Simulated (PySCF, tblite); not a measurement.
Isomers of C5H8F2SSi, one GFN2-xTB conformer each. Single-point energies are computed at PBE0/pcSseg-1 (PySCF, gas phase, no added dispersion term), electronic only.

| SMILES | GFN2-xTB relative energy (kcal/mol) |
| --- | --- |
| F[C@@H]1C[C@@]1(F)[C@@H]1C[SiH2]S1 | 83.9 |
| F[SiH](F)[C@@H]1CCC(=S)C1 | 0.0 |
| F/C=C(/F)[C@@H]1[SiH2]C[C@@H]1S | 109.6 |
| F[C@@H]1C[C@@]1(F)[C@H]1C[SiH2]S1 | 84.1 |
| CSC1=C(F)[C@H](F)[SiH2]C1 | 97.5 |
| C=C[SiH2][C@@H]1S[C@H]1C(F)F | 114.6 |
| FC1=C[C@@H](F)[SiH2]CCS1 | 99.2 |
| CC#CC[Si@@H](S)C(F)F | 105.7 |

Conformers: `[F:1][C@@H:2]1[CH2:3][C@@:4]1([F:5])[C@@H:6]1[CH2:7][SiH2:8][S:9]1` with C3–C4–C6–C7 150°; `[F:1][SiH:2]([F:3])[C@@H:4]1[CH2:5][CH2:6][C:7](=[S:8])[CH2:9]1` with F1–Si2–C4–C5 -172°, Si2–C4–C5–C6 -164°, C4–C5–C6–C7 32°, C5–C6–C7–S8 168°, C6–C7–C9–C4 -12°; `[F:1]/[CH:2]=[C:3](/[F:4])[C@@H:5]1[SiH2:6][CH2:7][C@@H:8]1[SH:9]` with C2–C3–C5–Si6 -141°, C7–C8–S9–H 66°, C3–C5–Si6–C7 -101°, C5–Si6–C7–C8 -14°, Si6–C7–C8–S9 141°, C3–C5–C8–C7 96°; `[F:1][C@@H:2]1[CH2:3][C@@:4]1([F:5])[C@H:6]1[CH2:7][SiH2:8][S:9]1` with C3–C4–C6–C7 -74°; `[CH3:1][S:2][C:3]1=[C:4]([F:5])[C@H:6]([F:7])[SiH2:8][CH2:9]1` with C1–S2–C3–C4 13°, C3–C4–C6–F7 103°, C4–C6–Si8–C9 15°, C6–Si8–C9–C3 -14°, S2–C3–C9–Si8 -169°; `[CH2:1]=[CH:2][SiH2:3][C@@H:4]1[S:5][C@H:6]1[CH:7]([F:8])[F:9]` with C1–C2–Si3–C4 -10°, C2–Si3–C4–S5 162°, S5–C6–C7–F8 148°; `[F:1][C:2]1=[CH:3][C@@H:4]([F:5])[SiH2:6][CH2:7][CH2:8][S:9]1` with C2–C3–C4–F5 166°, C3–C4–Si6–C7 73°, C4–Si6–C7–C8 -54°, Si6–C7–C8–S9 70°; `[CH3:1][C:2]#[C:3][CH2:4][Si@@H:5]([SH:6])[CH:7]([F:8])[F:9]` with C3–C4–Si5–S6 178°, C4–Si5–S6–H 140°, C4–Si5–C7–F8 -57°.

Question: What does PBE0/pcSseg-1 give for the same structures?

Answer: 
| SMILES | PBE0/pcSseg-1 E (Eh) | PBE0/pcSseg-1 (kcal/mol) | GFN2-xTB (kcal/mol) | point group |
| --- | --- | --- | --- | --- |
| F[SiH](F)[C@@H]1CCC(=S)C1 | -1082.08282 | 0.0 | 0.0 | C1 |
| CSC1=C(F)[C@H](F)[SiH2]C1 | -1081.93296 | 94.0 | 97.5 | C1 |
| CC#CC[Si@@H](S)C(F)F | -1081.93192 | 94.7 | 105.7 | C1 |
| F[C@@H]1C[C@@]1(F)[C@@H]1C[SiH2]S1 | -1081.93036 | 95.7 | 83.9 | C1 |
| F[C@@H]1C[C@@]1(F)[C@H]1C[SiH2]S1 | -1081.93010 | 95.8 | 84.1 | C1 |
| FC1=C[C@@H](F)[SiH2]CCS1 | -1081.92871 | 96.7 | 99.2 | C1 |
| C=C[SiH2][C@@H]1S[C@H]1C(F)F | -1081.92504 | 99.0 | 114.6 | C1 |
| F/C=C(/F)[C@@H]1[SiH2]C[C@@H]1S | -1081.90450 | 111.9 | 109.6 | C1 |

Both levels put the same isomer lowest; measured from each level's own lowest isomer, the values differ by up to 15.6 kcal/mol (C=C[SiH2][C@@H]1S[C@H]1C(F)F: 114.6 against 99.0). As drawn, the lowest has an Si–F bond and a C=S bond, which the highest lacks; the highest has a four-membered ring, an S–H bond and a C=C bond outside aromatic rings, which the lowest lacks. Neighbours under 2.5 kcal/mol apart (CSC1=C(F)[C@H](F)[SiH2]C1 and CC#CC[Si@@H](S)C(F)F; CC#CC[Si@@H](S)C(F)F and F[C@@H]1C[C@@]1(F)[C@@H]1C[SiH2]S1; F[C@@H]1C[C@@]1(F)[C@@H]1C[SiH2]S1 and F[C@@H]1C[C@@]1(F)[C@H]1C[SiH2]S1; F[C@@H]1C[C@@]1(F)[C@H]1C[SiH2]S1 and FC1=C[C@@H](F)[SiH2]CCS1; others) can change places with a better method, another conformer or zero-point energy. F[C@@H]1C[C@@]1(F)[C@@H]1C[SiH2]S1 and F[C@@H]1C[C@@]1(F)[C@H]1C[SiH2]S1 are stereoisomers, 0.1 kcal/mol apart in the conformers taken.

Question: Which frontier levels, dipoles and rotational constants go with these structures?

Answer: 
| SMILES | HOMO (eV, PBE0/pcSseg-1) | LUMO (eV) | dipole (D) | A, B, C (MHz) |
| --- | --- | --- | --- | --- |
| F[SiH](F)[C@@H]1CCC(=S)C1 | -6.47 | -2.22 | 1.79 | 2894, 528.4, 461.8 |
| CSC1=C(F)[C@H](F)[SiH2]C1 | -6.38 | -0.26 | 1.66 | 1901, 837.4, 630.5 |
| CC#CC[Si@@H](S)C(F)F | -7.35 | 0.11 | 2.76 | 1598, 601.3, 489.4 |
| F[C@@H]1C[C@@]1(F)[C@@H]1C[SiH2]S1 | -7.17 | -0.60 | 2.41 | 2032, 775.1, 743.3 |
| F[C@@H]1C[C@@]1(F)[C@H]1C[SiH2]S1 | -7.20 | -0.63 | 3.47 | 2426, 744.5, 649.9 |
| FC1=C[C@@H](F)[SiH2]CCS1 | -7.08 | -0.67 | 2.97 | 1437, 1039, 688.8 |
| C=C[SiH2][C@@H]1S[C@H]1C(F)F | -7.01 | -0.57 | 2.01 | 1499, 808.6, 555.8 |
| F/C=C(/F)[C@@H]1[SiH2]C[C@@H]1S | -6.74 | -0.18 | 2.35 | 1346, 1004, 733.9 |

Question: What happens when harmonic zero-point energies from GFN2-xTB frequencies are added?

Answer: 
```csv
SMILES,ZPE (kcal/mol),electronic (kcal/mol),with ZPE (kcal/mol)
F[SiH](F)[C@@H]1CCC(=S)C1,75.9,0.0,0.0
CSC1=C(F)[C@H](F)[SiH2]C1,71.8,94.0,89.9
CC#CC[Si@@H](S)C(F)F,70.3,94.7,89.0
F[C@@H]1C[C@@]1(F)[C@@H]1C[SiH2]S1,73.3,95.7,93.0
F[C@@H]1C[C@@]1(F)[C@H]1C[SiH2]S1,73.3,95.8,93.2
FC1=C[C@@H](F)[SiH2]CCS1,72.5,96.7,93.2
C=C[SiH2][C@@H]1S[C@H]1C(F)F,71.4,99.0,94.4
F/C=C(/F)[C@@H]1[SiH2]C[C@@H]1S,70.6,111.9,106.5
```

The zero-point energies span 5.6 kcal/mol. The lowest isomer stays, but the order above it changes.

Wall-clock times with 17 atoms in the input: PBE0/pcSseg-1 NMR shielding in PySCF (8 runs), 57 to 88 s each. They ran on one thread of Arm Neoverse N1 or Intel Xeon. The hosts were shared, so the times are rough.
